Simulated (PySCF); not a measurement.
Bonds: In1-N2, N2-C3, N2-C4, N2-C5. In1 carries H15, H16, H17; C3 carries H6, H7, H8; C4 carries H9, H10, H11; C5 carries H12, H13, H14.

[PySCF 2.14: σ from GIAO-KT2/pcSseg-1 (def2-TZVP on In); coordinates at the PBE0-D3(BJ)/def2-SVP level; rapidly exchanging positions averaged; no solvent model; scalar relativity only through the core potential; one conformer]

References, each an isolated molecule treated in the same way: 13C (183.22 ppm), 1H (31.18 ppm) vs TMS; NH3 for 15N (264.30 ppm).

```
                          atoms  nucleus  count  δ (ppm)
                    H15/H16/H17       1H      3     5.34
                       C3/C4/C5      13C      3        ?
                             N2      15N      1        ?
H6/H7/H8/H9/H10/H11/H12/H13/H14       1H      9     2.40
```

Q: Estimate the values marked ?.

A: 
- C3/C4/C5: 49.7 ppm, carbon bonded to N, 3 H
- N2: 52.1 ppm, nitrogen bonded to 3 C, In

In is described by an effective core potential, so it has no shielding of its own here; spin–orbit effects on the atoms bonded to it, which can be large, are absent, and the values of these neighbours are rough. Shifts are as computed, not scaled to solution data. Of 1211 compounds with measured shifts, 218 miss one by over three times the rms of a fit or turn the order of signals round; such compounds aren't used in these exercises. Experimental scales use liquid or dissolved standards, which lie at an offset from isolated NH3 (liquid NH3: subtract about 20 ppm).

The KT2/pcSseg-1 In:def2-TZVP NMR shielding run behind this (17 atoms in its input) took 53 s (wall time) on one thread of Arm Neoverse N1, with a peak memory of 1.1 GiB. The host was shared, so the time is rough.
